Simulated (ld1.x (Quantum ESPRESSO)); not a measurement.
**Ra: variants of one PAW potential**

Base potential:

```json
{"Element": "radium (Ra)", "Generator": "ld1.x (Quantum ESPRESSO) 7.5", "Type": "PAW", "Functional": "PBE", "Relativity": "scalar-relativistic", "Frozen core": "[Xe] 4f14 5d10", "Valence charge": "10", "Reference configuration": "6s2 6p6 6d0 7s1.75 7p0 (charge +0.25)", "Partial waves": "6s (bound): rcut 2.10, rcutus 2.80 bohr; 7s (bound): rcut 2.10, rcutus 2.80 bohr; 6p (bound): rcut 2.70, rcutus 3.25 bohr; 7p (bound, empty): rcut 2.70, rcutus 3.25 bohr; 6d (bound, empty): rcut 2.90, rcutus 3.80 bohr; 6d channel at 1.25 Ry: rcut 2.90, rcutus 3.80 bohr", "Local potential": "all-electron potential smoothed inside 3.20 bohr (lloc = -1)", "Core correction": "Bessel-smoothed model core, default radius (core density twice the valence density)", "Augmentation charge": "PSQ, inside the norm-conserving radii"}
```

All-electron outer shells of the reference configuration (PBE, scalar-relativistic, ld1.x):

| shell | level (eV) | outermost node (bohr) | outermost maximum (bohr) |
| --- | --- | --- | --- |
| 5p | -160.95 | 0.43 | 0.77 |
| 5d | -70.53 | 0.46 | 0.88 |
| 6s | -36.29 | 0.86 | 1.53 |
| 6p | -17.89 | 0.98 | 1.84 |
| 7s | -4.33 | 2.00 | 4.00 |
| 6d | -2.43 | 1.22 | 2.96 |
| 7p | -1.86 | 2.55 | 5.53 |

Cutoffs, loose and tight: the cutoffs (Ry, on a coarse ladder) from which the occupation-weighted sum of valence levels, in a spherical-Bessel basis at the reference potential, stays within 10 and 1 mRy of its value at 400 Ry. They do not see the model core or the augmentation charge, which bear on the density cutoff. Test errors are all-electron minus pseudo excitation energies from the reference, over the configurations 6s2 6p6 6d0 7s2 7p0; 6s2 6p6 6d0 7s1 7p0; 6s2 6p6 6d0 7s0 7p0; 6s2 6p6 6d0.5 7s1.5 7p0; 6s2 6p6 6d0 7s1 7p1; 6s2 6p6 6d1 7s1 7p0; 6s2 6p6 6d0 7s1.5 7p0. A dash means not determined; rows that change the core or the reference have their own tests.

A true bound ghost makes a file unfit for plane-wave use even where its test errors are small: the radial tests pick states by their node count and pass the ghost by.

Cutoffs are not given where the Bessel-basis levels miss the radial ones by over 6 mRy, ghosts where they miss by over 20 mRy; a channel whose overlap is not positive is not tested.

The default core radius of the base comes out at 1.35 bohr.

A file whose overlap is not positive is unfit for use, and its test errors describe a broken file.

| change | outcome | bound ghosts | largest test error (meV) |
| --- | --- | --- | --- |
| base | generated, overlap not positive | not determined (overlap not positive) | -9.6 |
| waves 6p (bound): rcut 2.22, rcutus 2.36 bohr; 7p (bound): rcut 2.22, rcutus 2.36 bohr | failed: new_paw_hamiltonian: negative rho | – | – |
| wave 6d channel at 1.25 Ry: rcut 2.90, rcutus 3.80 bohr becomes 6d channel at 0.64 Ry: rcut 2.90, rcutus 3.80 bohr | generated, overlap not positive | not determined (overlap not positive) | -9.6 |
| core correction Bessel-smoothed model core inside 3.48 bohr | generated, overlap not positive | not determined (overlap not positive) | -10 |
| augmentation PSQ, radius 2.00 bohr | failed: new_paw_hamiltonian: negative rho | – | – |
| waves 6s (bound): rcut 2.10, rcutus 2.98 bohr; 7s (bound): rcut 2.10, rcutus 2.98 bohr | failed: new_paw_hamiltonian: negative rho | – | – |

(1) What comes out with this change to the base: local potential all-electron potential smoothed inside 1.76 bohr (lloc = -1)?

Answers

(1) outcome: generated, overlap not positive; bound ghosts: s (p, d not tested, overlap not positive); largest test error (meV): +2.7. A file whose overlap is not positive is unfit for use, and its test errors describe a broken file.

Cost: 7 timed runs behind this (3 unconverged or failed) lasted 0.21 to 4.2 s of wall time each (median 2.8 s), on one thread (processor not recorded).
